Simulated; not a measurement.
All-electron atom: Pm2+ in [Xe] 4f5. All-electron calculation, scalar-relativistic Kohn-Sham, PBE, spin-unpolarised, spherical densities, finite nucleus; Fermi nuclear charge, rms radius 4.962 fm. Program: a radial shooting solver on a logarithmic mesh with Libxc functionals.

X-ray form factor f0, the Fourier transform of the density (f0(0) = 59):

| sin(theta)/lambda (1/angstrom) | f0 (electrons) |
|---|---|
| 0.05 | 58.252 |
| 0.1 | 56.174 |
| 0.15 | 53.185 |
| 0.2 | 49.771 |
| 0.25 | 46.332 |
| 0.3 | 43.110 |
| 0.4 | 37.619 |
| 0.5 | 33.230 |
| 0.6 | 29.575 |
| 0.8 | 23.811 |
| 1 | 19.850 |
| 1.25 | 16.720 |
| 1.5 | 14.512 |
| 2 | 10.736 |

Timing: the run behind this took 0.19 s (wall time) on one thread of Arm Neoverse N1. The host was shared with other jobs.
